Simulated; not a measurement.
One composition, many first guesses: Si(OH)4, drawn as O[Si](O)(O)O. Multiplicity 1 throughout.

Atoms are numbered as in this geometry, which each start damages in one way:

```xyz
9

O      0.7300     1.1896    -0.8331
Si     0.0032    -0.0026    -0.0034
O     -1.0587     0.7072     1.0013
O     -0.6490    -1.0050    -1.1043
O      0.9826    -0.9075     0.9239
H      0.9659     1.9881    -0.3694
H     -1.4016     0.2003     1.7312
H     -1.1196    -0.6278    -1.8416
H      1.5473    -1.5424     0.4954
```
Charge 0, spin multiplicity 1.

Method: PBE0/def2-TZVP, restricted as run.

|  | start | first stationary point | final structure | point group | ΔE (kcal/mol) |
|---|---|---|---|---|---|
| A | bond O1-H6 stretched by 0.9 A | minimum | same bonds | S4 | 0.0 |
| B | all coordinates scaled by 0.88 | minimum | same bonds | S4 | 0.0 |
| C | bond Si2-O4 stretched by 1.4 A | minimum | same bonds | S4 | 0.0 |
| D | positions of O1 and Si2 exchanged | minimum | unit of H2O3 + H2OSi held by a long O···Si bond of 2.39 Å | C1 | 263.0 |

ΔE is the electronic energy of the final structure above the lowest one found. Bonds are judged by distance (1.2 times the sum of covalent radii, 1.32 for bridging hydrogen, 1.5 where pieces are held stiffly; atoms across a flat four-ring of two O, N, S or halogen bridges, and doubly bridged s-block atoms, are not joined). These are local relaxations, not a global search.
